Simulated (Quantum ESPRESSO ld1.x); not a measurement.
Task: The mean radii <r> (bohr) of the occupied orbitals of an atom or ion are listed with their occupations. Method: Dirac Kohn-Sham, LDA (Slater exchange, Perdew-Zunger correlation), spin-unpolarised, spherical densities, point nucleus; computed with ld1.x of Quantum ESPRESSO 7.5.

orbital  occ.      <r>
1s1/2       2  0.01339
2s1/2       2  0.05417
2p1/2       1  0.04359
2p3/2       2  0.05336

Name the element and its charge. Open shells, if any, are shared by 2j + 1.

Result: Z = 93, neptunium, charge +86: Np86+ in [He] 2s2 2p3. The 1s radius gives Z: for a bare nucleus <r> = (2 gamma + 1)/(2Z) with gamma = sqrt(1 - (Z/c)^2), 0.01327 bohr for Z = 93, and screening makes it slightly larger (0.01339 here). The occupations add up to 7, and the charge is Z minus that.

Cost: the run behind this needed 1.2 s (wall time) on one thread (processor not recorded).
